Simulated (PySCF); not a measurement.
PySCF input (TPSS/def2-TZVPD):

```python
from pyscf import gto, scf, dft

mol = gto.M(
    atom='''
    Mg    0.50444722    0.11252104    0.03963548
    F    -0.52263950    1.12999855   -1.07573318
    F    -0.14995679   -1.28002660    1.02288586
    ''',
    basis='def2-tzvpd',
    charge=-1,
    spin=1,
    verbose=4,
)

mf = dft.UKS(mol, xc='tpss').density_fit(auxbasis='def2-universal-jkfit')
mf.grids.level = 3
mf.conv_tol = 1e-9
mf.max_cycle = 100
mf.max_memory = 1500
mf.kernel()
if not mf.converged:
    mf = mf.newton()
    mf.kernel(mf.make_rdm1())
for _ in range(2):
    mo, _, stable, _ = mf.stability(return_status=True)
    if stable:
        break
    mf.kernel(mf.make_rdm1(mo, mf.mo_occ))
mf.analyze()
```

Output:

```
PySCF version 2.14.0

[INPUT] verbose = 4
[INPUT] num. atoms = 3
[INPUT] num. electrons = 31
[INPUT] charge = -1
[INPUT] spin (= nelec alpha-beta = 2S) = 1
[INPUT] symmetry False subgroup None
[INPUT] Mole.unit = angstrom
[INPUT] Symbol           X                Y                Z      unit          X                Y                Z       unit  Magmom
[INPUT]  1 Mg     0.504447220000   0.112521040000   0.039635480000 AA    0.953267090098   0.212633948851   0.074900202016 Bohr   0.0
[INPUT]  2 F     -0.522639500000   1.129998550000  -1.075733180000 AA   -0.987645516880   2.135387780656  -2.032841093307 Bohr   0.0
[INPUT]  3 F     -0.149956790000  -1.280026600000   1.022885860000 AA   -0.283377263619  -2.418899706158   1.932974132090 Bohr   0.0

nuclear repulsion = 75.9202404586686
number of shells = 41
number of NR pGTOs = 166
number of NR cGTOs = 115
basis = def2-tzvpd
ecp = {}

******** <class 'pyscf.df.df_jk.DFUKS'> ********
method = DFUKS
initial guess = minao
damping factor = 0
level_shift factor = 0
DIIS = <class 'pyscf.scf.diis.CDIIS'>
diis_start_cycle = 1
diis_space = 8
diis_damp = 0
SCF conv_tol = 1e-09
SCF conv_tol_grad = None
SCF max_cycles = 100
direct_scf = False
number electrons alpha = 16  beta = 15
XC library pyscf.dft.libxc version 7.1.2
    S. Lehtola, C. Steigemann, M. J. T. Oliveira, and M. A. L. Marques,  SoftwareX 7, 1–5 (2018)
XC functionals = tpss
    J. Tao, J. P. Perdew, V. N. Staroverov, and G. E. Scuseria,  Phys. Rev. Lett. 91, 146401 (2003)
    J. P. Perdew, J. Tao, V. N. Staroverov, and G. E. Scuseria,  J. Chem. Phys. 120, 6898 (2004)
    J. Tao, J. P. Perdew, V. N. Staroverov, and G. E. Scuseria,  Phys. Rev. Lett. 91, 146401 (2003)
    J. P. Perdew, J. Tao, V. N. Staroverov, and G. E. Scuseria,  J. Chem. Phys. 120, 6898 (2004)
radial grids:
    Treutler-Ahlrichs [JCP 102, 346 (1995); DOI:10.1063/1.469408] (M4) radial grids

becke partition: Becke, JCP 88, 2547 (1988); DOI:10.1063/1.454033
pruning grids: <function nwchem_prune>
grids dens level: 3
symmetrized grids: False
atomic radii adjust function: <function treutler_atomic_radii_adjust>
small_rho_cutoff = 0
Set gradient conv threshold to 3.16228e-05
tot grids = 47104
init E= -399.861061647385
  alpha nocc = 16  HOMO = -0.122020248041437  LUMO = -0.0349635941256997
  beta  nocc = 15  HOMO = -0.465272708084358  LUMO = -0.122020248041444

WARN: HOMO -0.122020248041437 >= LUMO -0.122020248041444

cycle= 1 E= -399.806921940113  delta_E= 0.0541  |g|= 0.799  |ddm|= 0.983
[...]
WARN: HOMO 0.0397358525626998 >= LUMO 0.0355485266591771

Extra cycle  E= -400.043968129565  delta_E= -5.29e-12  |g|= 2.76e-06  |ddm|= 7.11e-06
converged SCF energy = -400.043968129565  <S^2> = 0.75026688  2S+1 = 2.0002669
uhf_internal: lowest eigs of H = [0.26592766 0.26665551 0.26960281]
<class 'pyscf.df.df_jk.DFUKS'> wavefunction is stable in the internal stability analysis
**** SCF Summaries ****
Total Energy =                        -400.043968129565087
Nuclear Repulsion Energy =              75.920240458668573
One-electron Energy =                 -717.902334999679283
Two-electron Energy =                  241.938126411445666
Two-electron Coulomb Energy =          279.662059399260045
DFT Exchange-Correlation Energy =      -37.723932987814386
HOMO-LUMO gap [eV] =                    -0.113942941552304
**** MO energy ****
                             alpha | beta                alpha | beta
MO #1   energy= -46.2416891471198  | -46.2406625697186  occ= 1 | 1
MO #2   energy= -24.130178232001   | -24.12924926171    occ= 1 | 1
MO #3   energy= -24.1301709902464  | -24.1292419119459  occ= 1 | 1
MO #4   energy= -2.77286493293314  | -2.77099953770799  occ= 1 | 1
MO #5   energy= -1.53649857870908  | -1.53478817831119  occ= 1 | 1
MO #6   energy= -1.53353570334181  | -1.53093943325022  occ= 1 | 1
MO #7   energy= -1.53059091439062  | -1.52927037245958  occ= 1 | 1
MO #8   energy= -0.808844516069682 | -0.806939874625235 occ= 1 | 1
MO #9   energy= -0.805890527056647 | -0.803995316622858 occ= 1 | 1
MO #10  energy= -0.140774126130289 | -0.137316737626444 occ= 1 | 1
MO #11  energy= -0.123083942935974 | -0.119767506534466 occ= 1 | 1
MO #12  energy= -0.109245296510912 | -0.107832014022224 occ= 1 | 1
MO #13  energy= -0.108803067113224 | -0.107490441369841 occ= 1 | 1
MO #14  energy= -0.103472036895565 | -0.102812014117067 occ= 1 | 1
MO #15  energy= -0.0994015397096154 | -0.0982425976957359 occ= 1 | 1
MO #16  energy= 0.0397358525626998 | 0.0355485266591771 occ= 1 | 0
MO #17  energy= 0.10723144754592   | 0.113978503268973  occ= 0 | 0
MO #18  energy= 0.121191315925864  | 0.131297006374422  occ= 0 | 0
MO #19  energy= 0.125175774537665  | 0.133054332518315  occ= 0 | 0
MO #20  energy= 0.167081485762092  | 0.178173170738115  occ= 0 | 0
MO #21  energy= 0.182453987052527  | 0.19067047470873   occ= 0 | 0
MO #22  energy= 0.22484968880237   | 0.217495145900826  occ= 0 | 0
MO #23  energy= 0.225021958465061  | 0.232009353710525  occ= 0 | 0
MO #24  energy= 0.23088891758889   | 0.234289603022264  occ= 0 | 0
MO #25  energy= 0.243913840162683  | 0.245192444541083  occ= 0 | 0
MO #26  energy= 0.256910216720666  | 0.258138617358911  occ= 0 | 0
MO #27  energy= 0.26372192044864   | 0.258917393453098  occ= 0 | 0
MO #28  energy= 0.297675687426464  | 0.297313226549085  occ= 0 | 0
MO #29  energy= 0.301948222253969  | 0.298405992069776  occ= 0 | 0
MO #30  energy= 0.314826436714824  | 0.314130743968609  occ= 0 | 0
MO #31  energy= 0.316796192642075  | 0.316531413525969  occ= 0 | 0
MO #32  energy= 0.331868074522335  | 0.333548099323889  occ= 0 | 0
MO #33  energy= 0.358114597818488  | 0.352682383379792  occ= 0 | 0
MO #34  energy= 0.391265101580007  | 0.361183877677072  occ= 0 | 0
MO #35  energy= 0.448692146709142  | 0.44711955449182   occ= 0 | 0
MO #36  energy= 0.496785780597298  | 0.497751574128799  occ= 0 | 0
MO #37  energy= 0.49904048246835   | 0.498432468784033  occ= 0 | 0
MO #38  energy= 0.55465508465111   | 0.553870568843926  occ= 0 | 0
MO #39  energy= 0.61272538010153   | 0.613387538554285  occ= 0 | 0
MO #40  energy= 0.670002014237214  | 0.663689703658912  occ= 0 | 0
MO #41  energy= 0.679161650967774  | 0.672346809299691  occ= 0 | 0
MO #42  energy= 0.709275584078108  | 0.709006843615593  occ= 0 | 0
MO #43  energy= 0.711788022952236  | 0.70940949698063   occ= 0 | 0
MO #44  energy= 0.722834349975526  | 0.721598896242184  occ= 0 | 0
MO #45  energy= 0.751985428434959  | 0.747920435129585  occ= 0 | 0
MO #46  energy= 0.753928188679255  | 0.753357864158725  occ= 0 | 0
MO #47  energy= 0.773486079671114  | 0.770358343170577  occ= 0 | 0
MO #48  energy= 0.784419506746015  | 0.783677672277045  occ= 0 | 0
MO #49  energy= 0.852137393097123  | 0.85305338935788   occ= 0 | 0
MO #50  energy= 0.853843572415516  | 0.854979256249149  occ= 0 | 0
MO #51  energy= 0.859371121256149  | 0.860944910858853  occ= 0 | 0
MO #52  energy= 0.869116982626252  | 0.870121494432424  occ= 0 | 0
MO #53  energy= 0.925288831698827  | 0.926392292337892  occ= 0 | 0
MO #54  energy= 0.931653741126954  | 0.931580784507114  occ= 0 | 0
MO #55  energy= 1.04892858065855   | 1.05119815553164   occ= 0 | 0
MO #56  energy= 1.06040478605614   | 1.06163657262173   occ= 0 | 0
MO #57  energy= 1.10309161193131   | 1.10518605654904   occ= 0 | 0
MO #58  energy= 1.21072906329309   | 1.21083374963026   occ= 0 | 0
MO #59  energy= 1.23773169709034   | 1.23510804779802   occ= 0 | 0
MO #60  energy= 1.31460946570737   | 1.31485759528888   occ= 0 | 0
MO #61  energy= 1.42694022267969   | 1.42150490700667   occ= 0 | 0
MO #62  energy= 1.5039159256052    | 1.50349533977702   occ= 0 | 0
MO #63  energy= 2.02872239251313   | 2.03272573329388   occ= 0 | 0
MO #64  energy= 2.03967850453236   | 2.03408192910355   occ= 0 | 0
MO #65  energy= 2.07235241949587   | 2.0741048777708    occ= 0 | 0
MO #66  energy= 2.44094964598013   | 2.44086403616741   occ= 0 | 0
MO #67  energy= 2.44661314765013   | 2.44639136175461   occ= 0 | 0
MO #68  energy= 2.4582032029676    | 2.45814110849185   occ= 0 | 0
MO #69  energy= 2.46826785987539   | 2.46829337992961   occ= 0 | 0
MO #70  energy= 2.47341541300699   | 2.47426617075917   occ= 0 | 0
MO #71  energy= 2.48307588875844   | 2.48427497550793   occ= 0 | 0
MO #72  energy= 2.49483899555973   | 2.49608211027895   occ= 0 | 0
MO #73  energy= 2.52588103675552   | 2.52669303929766   occ= 0 | 0
MO #74  energy= 2.62176984963453   | 2.6229661548601    occ= 0 | 0
MO #75  energy= 2.74722624174095   | 2.74846008984835   occ= 0 | 0
MO #76  energy= 3.48891437225519   | 3.48948452972421   occ= 0 | 0
MO #77  energy= 3.51150593519493   | 3.5123029448658    occ= 0 | 0
MO #78  energy= 3.52115304726639   | 3.52208111098321   occ= 0 | 0
MO #79  energy= 3.54318981194229   | 3.54409937424262   occ= 0 | 0
MO #80  energy= 3.73948835531435   | 3.74170860781576   occ= 0 | 0
MO #81  energy= 3.74860864354802   | 3.75062475767951   occ= 0 | 0
MO #82  energy= 4.21714410817167   | 4.21893071523101   occ= 0 | 0
MO #83  energy= 4.36455162865035   | 4.3660142629095    occ= 0 | 0
MO #84  energy= 4.9605103511126    | 4.96399657669295   occ= 0 | 0
MO #85  energy= 6.58836294677632   | 6.58945820194981   occ= 0 | 0
MO #86  energy= 6.59544799293295   | 6.5965741530972    occ= 0 | 0
MO #87  energy= 6.61196925253796   | 6.61300424134121   occ= 0 | 0
MO #88  energy= 6.67204857663047   | 6.67289950358022   occ= 0 | 0
MO #89  energy= 6.71457564404107   | 6.71572475732029   occ= 0 | 0
MO #90  energy= 7.11742858241813   | 7.11915673574416   occ= 0 | 0
MO #91  energy= 7.11760740593034   | 7.11940860832723   occ= 0 | 0
MO #92  energy= 7.11870757895345   | 7.12023160443884   occ= 0 | 0
MO #93  energy= 7.12248067881422   | 7.12434095387088   occ= 0 | 0
MO #94  energy= 7.12893884042774   | 7.13007706210494   occ= 0 | 0
MO #95  energy= 7.12924189364406   | 7.13039592800276   occ= 0 | 0
MO #96  energy= 7.12938676006635   | 7.13051630103089   occ= 0 | 0
MO #97  energy= 7.12962295576975   | 7.13076699995862   occ= 0 | 0
MO #98  energy= 7.13286640816462   | 7.13507599357283   occ= 0 | 0
MO #99  energy= 7.14109570382524   | 7.14268970436521   occ= 0 | 0
MO #100 energy= 7.15560372139637   | 7.15736514534076   occ= 0 | 0
MO #101 energy= 7.16421937915195   | 7.16621619564401   occ= 0 | 0
MO #102 energy= 7.20689316504749   | 7.20896956942021   occ= 0 | 0
MO #103 energy= 7.24304247268433   | 7.24511200766633   occ= 0 | 0
MO #104 energy= 8.64065227448749   | 8.64237640670874   occ= 0 | 0
[...]
```
